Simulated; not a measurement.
Born–Oppenheimer molecular dynamics of CH$_{6}$ClNSi$_{2}$ (11 atoms, charge 0, multiplicity 1). It starts from a relaxed structure.

Theory: RKS r2SCAN-D4/STO-3G.

```
ensemble        : NVT, Nosé–Hoover chain
time step       : 0.5 fs
steps asked     : 400
set temperature : 200 K
thermostat      : time constant 100 fs, chain length 5
seed            : 24056
```

Frames 10 fs apart, positions in Å.

Velocities at 70.0 fs (Å/ps):

```
C 1.72 0.47 -0.48
N 0.98 1.21 2.07
Si 1.06 -0.49 -2.87
Si -1.49 1.17 0.78
Cl -0.78 -0.10 0.94
H -2.12 -11.76 -6.11
H 3.94 -12.57 5.74
H -3.77 -4.43 -1.57
H 1.59 -14.93 -9.87
H 11.33 11.36 1.28
H -5.93 -5.62 12.79
```

```xyz
11
Properties=species:S:1:pos:R:3 time_fs=70.0 energy_less_start_eV=0.165 T=81
C -1.687 1.431 0.675
N -1.544 0.147 0.440
Si -0.239 -0.325 -0.741
Si 1.603 -1.119 0.363
Cl 0.521 1.179 -1.991
H -2.451 1.785 1.435
H -1.185 2.314 0.146
H -0.870 -1.262 -1.659
H 2.339 -2.041 -0.532
H 2.492 -0.036 0.799
H 1.125 -1.854 1.521
11
Properties=species:S:1:pos:R:3 time_fs=80.0 energy_less_start_eV=0.154 T=97
C -1.680 1.425 0.667
N -1.516 0.163 0.450
Si -0.229 -0.341 -0.758
Si 1.585 -1.115 0.372
Cl 0.513 1.188 -1.987
H -2.481 1.718 1.415
H -1.068 2.260 0.178
H -0.878 -1.302 -1.621
H 2.272 -2.030 -0.473
H 2.457 -0.053 0.737
H 1.179 -1.821 1.532
11
Properties=species:S:1:pos:R:3 time_fs=90.0 energy_less_start_eV=0.177 T=89
C -1.665 1.428 0.658
N -1.469 0.153 0.427
Si -0.222 -0.369 -0.746
Si 1.562 -1.122 0.379
Cl 0.502 1.212 -1.992
H -2.452 1.785 1.399
H -1.096 2.320 0.206
H -0.869 -1.329 -1.610
H 2.287 -2.009 -0.423
H 2.392 -0.019 0.670
H 1.220 -1.770 1.600
11
Properties=species:S:1:pos:R:3 time_fs=100.0 energy_less_start_eV=0.170 T=103
C -1.631 1.421 0.642
N -1.450 0.174 0.415
Si -0.215 -0.389 -0.738
Si 1.554 -1.135 0.392
Cl 0.486 1.235 -1.997
H -2.419 1.662 1.425
H -1.135 2.283 0.064
H -0.870 -1.318 -1.644
H 2.328 -2.063 -0.400
H 2.349 0.052 0.647
H 1.165 -1.738 1.672
11
Properties=species:S:1:pos:R:3 time_fs=110.0 energy_less_start_eV=0.194 T=95
C -1.622 1.435 0.618
N -1.434 0.153 0.418
Si -0.209 -0.388 -0.761
Si 1.564 -1.150 0.415
Cl 0.461 1.248 -1.993
H -2.307 1.825 1.441
H -1.153 2.314 0.037
H -0.883 -1.320 -1.663
H 2.349 -2.167 -0.348
H 2.408 0.036 0.716
H 1.084 -1.751 1.685
11
Properties=species:S:1:pos:R:3 time_fs=120.0 energy_less_start_eV=0.160 T=136
C -1.602 1.437 0.581
N -1.438 0.166 0.454
Si -0.197 -0.373 -0.799
Si 1.576 -1.165 0.441
Cl 0.432 1.253 -1.985
H -2.305 1.771 1.408
H -1.053 2.224 -0.049
H -0.849 -1.341 -1.669
H 2.331 -2.211 -0.287
H 2.516 -0.105 0.817
H 1.035 -1.760 1.646
11
Properties=species:S:1:pos:R:3 time_fs=130.0 energy_less_start_eV=0.216 T=95
C -1.575 1.448 0.552
N -1.421 0.139 0.458
Si -0.180 -0.363 -0.803
Si 1.579 -1.185 0.459
Cl 0.403 1.264 -1.984
H -2.333 1.902 1.268
H -1.085 2.281 -0.069
H -0.786 -1.322 -1.696
H 2.260 -2.205 -0.260
H 2.514 -0.199 0.860
H 1.002 -1.756 1.605
11
Properties=species:S:1:pos:R:3 time_fs=140.0 energy_less_start_eV=0.175 T=139
C -1.567 1.433 0.517
N -1.399 0.163 0.433
Si -0.149 -0.367 -0.764
Si 1.566 -1.207 0.463
Cl 0.378 1.286 -1.994
H -2.312 1.810 1.282
H -1.005 2.172 -0.151
H -0.767 -1.295 -1.683
H 2.232 -2.208 -0.256
H 2.459 -0.182 0.838
H 0.985 -1.783 1.625
11
Properties=species:S:1:pos:R:3 time_fs=150.0 energy_less_start_eV=0.205 T=120
C -1.570 1.446 0.487
N -1.378 0.149 0.404
Si -0.118 -0.374 -0.725
Si 1.549 -1.231 0.462
Cl 0.358 1.308 -2.006
H -2.283 1.872 1.258
H -1.079 2.293 -0.107
H -0.769 -1.337 -1.604
H 2.289 -2.228 -0.280
H 2.451 -0.143 0.814
H 0.997 -1.832 1.696
11
Properties=species:S:1:pos:R:3 time_fs=160.0 energy_less_start_eV=0.247 T=90
C -1.587 1.453 0.489
N -1.384 0.189 0.411
Si -0.100 -0.370 -0.729
Si 1.558 -1.256 0.472
Cl 0.344 1.315 -2.012
H -2.400 1.791 1.195
H -1.054 2.213 -0.171
H -0.716 -1.388 -1.578
H 2.311 -2.265 -0.326
H 2.495 -0.170 0.867
H 1.006 -1.884 1.712
11
Properties=species:S:1:pos:R:3 time_fs=170.0 energy_less_start_eV=0.152 T=176
C -1.629 1.481 0.486
N -1.387 0.185 0.429
Si -0.102 -0.350 -0.753
Si 1.593 -1.276 0.489
Cl 0.336 1.306 -2.012
H -2.438 1.906 1.146
H -1.115 2.313 -0.101
H -0.701 -1.329 -1.645
H 2.269 -2.297 -0.333
H 2.559 -0.287 0.963
H 0.977 -1.939 1.619
11
Properties=species:S:1:pos:R:3 time_fs=180.0 energy_less_start_eV=0.243 T=103
C -1.664 1.478 0.476
N -1.405 0.216 0.440
Si -0.107 -0.327 -0.757
Si 1.621 -1.294 0.494
Cl 0.338 1.295 -2.014
H -2.430 1.788 1.234
H -1.144 2.279 -0.134
H -0.758 -1.252 -1.655
H 2.280 -2.273 -0.298
H 2.585 -0.407 1.025
H 0.961 -1.953 1.529
```

Of the whole run (200 fs, mean temperature of the second half 142 K): The conserved energy stayed within 0.24 meV per atom of its start (net change 0.077 meV per atom), so the integration is sound. The mean temperature of the second half is 29 % below the set value. A run of 0.2 ps of so small a system gives no equilibrium averages. Limits of this set-up: minimal basis.

Run time: 18 min on 1 thread of Intel(R) Xeon(R) Processor @ 2.70GHz, with other jobs on the host, peak memory 0.11 GiB.
